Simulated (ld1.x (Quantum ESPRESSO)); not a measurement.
Np, PAW: configuration errors across variants

```
Element                 : neptunium (Np)
Generator               : ld1.x (Quantum ESPRESSO) 7.5
Type                    : PAW
Functional              : PBE
Relativity              : fully relativistic
Frozen core             : [Xe] 4f14 5d10
Valence charge          : 15
Reference configuration : 5f4 6s2 6p6 6d2 7s1 7p0
Partial waves           : 6s (bound): rcut 2.10, rcutus 2.25 bohr; 7s (bound): rcut 2.10, rcutus 2.25 bohr; 6p (bound): rcut 2.30, rcutus 2.60 bohr; 7p (bound, empty): rcut 2.30, rcutus 2.60 bohr; 6d (bound): rcut 3.65, rcutus 3.95 bohr; 6d channel at 0.3 Ry: rcut 3.65, rcutus 3.95 bohr; 5f (bound): rcut 1.50, rcutus 1.75 bohr; 5f channel at 0.45 Ry: rcut 1.50, rcutus 1.75 bohr
Local potential         : all-electron potential smoothed inside 2.45 bohr (lloc = -1)
Core correction         : a·sin(br)/r model core, default radius (ld1.x builds one for every PAW set, though the input has nlcc=.false.)
Augmentation charge     : PSQ, radius 1.15 bohr
```

Open shells are filled in proportion to 2j + 1 (rel_dist='average').

All-electron excitation energies from the reference (eV): (1) 5f4 6s2 6p6 6d1 7s2 7p0 -2.099; (2) 5f4 6s2 6p6 6d1 7s1 7p0 4.728; (3) 5f4 6s2 6p6 6d1 7s0 7p0 16.983; (4) 5f4 6s2 6p6 6d2 7s0 7p0 6.375; (5) 5f4 6s2 6p5 6d1 7s2 7p0 27.205; (6) 5f3 6s2 6p6 6d2 7s2 7p0 0.925; (7) 5f4 6s2 6p6 6d1.5 7s1.5 7p0 -1.065.

The default core radius of the base comes out at 1.08 bohr.

Errors AE − PS in meV (a dash: test not solved or not reliable):

| change | (1) | (2) | (3) | (4) | (5) | (6) | (7) | bound ghosts |
| --- | --- | --- | --- | --- | --- | --- | --- | --- |
| base | +0.8 | +1.5 | +4.4 | +0.3 | +13 | -25 | +0.3 | not determined |
| core correction a·sin(br)/r model core inside 0.68 bohr | +0.2 | +0.9 | +3.4 | +0.4 | +15 | +21 | +0.1 | not determined |
| core correction a·sin(br)/r model core inside 0.92 bohr | +0.1 | +0.9 | +3.5 | +0.3 | +15 | +20 | +0.1 | not determined |
| core correction a·sin(br)/r model core inside 1.02 bohr | +0.2 | +0.9 | +3.5 | +0.3 | +15 | +18 | +0.1 | not determined |
| core correction a·sin(br)/r model core inside 1.38 bohr | +0.1 | +1.0 | +3.7 | +0.4 | +14 | +4.1 | +0.1 | not determined |
| core correction a·sin(br)/r model core inside 1.56 bohr | +0.3 | +1.2 | +3.9 | +0.3 | +13 | -5.5 | +0.1 | not determined |
| core correction a·sin(br)/r model core inside 1.74 bohr | +0.5 | +1.3 | +3.9 | +0.3 | +12 | -14 | +0.2 | not determined |
| core correction a·sin(br)/r model core inside 1.90 bohr | +0.6 | +1.3 | +4.0 | +0.3 | +12 | -19 | +0.2 | not determined |
| core correction a·sin(br)/r model core inside 2.10 bohr | +0.7 | +1.4 | +4.1 | +0.3 | +13 | -22 | +0.2 | not determined |

Q: Give the same row for: core correction a·sin(br)/r model core inside 1.24 bohr.

A: +0.1, +1.0, +3.6, +0.3, +14, +11, +0.1; bound ghosts: not determined.

Time and hardware: 8 timed runs behind this took 5.2 to 7.8 s of wall time each (median 5.2 s), on one thread (processor not recorded).
